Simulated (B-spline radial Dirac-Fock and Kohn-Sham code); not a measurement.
Z = 99 (einsteinium), transition energy 45.5 keV. These are calculated numbers from an atomic code on a B-spline grid; the model is a Dirac-Hartree-Slater potential of the neutral atom with a Latter tail (no hole, which puts coefficients of high multipoles low close above an edge), finite nucleus with surface currents. The K shell is not open to conversion at this energy. Subshells that would emit electrons below 1 keV are left out.

Task: A pure transition shows α(L) = 3440, L1/L2 = 16.0 and L1/L3 = 2.19. What is its multipolarity?
A. M1
B. M2
C. E3
D. M4
E. E1
F. M3
G. E4
H. E2

Result: B. For comparison, α(L), L1/L2, L1/L3 are E1 0.872, 0.683, 0.649; E2 754, 0.0397, 0.0507; E3 33000, 0.0209, 0.0282; E4 567000, 0.0138, 0.0165; M1 72.5, 7.44, 224; M3 203000, 19.3, 0.174; M4 6.55e+06, 18.7, 0.0407.
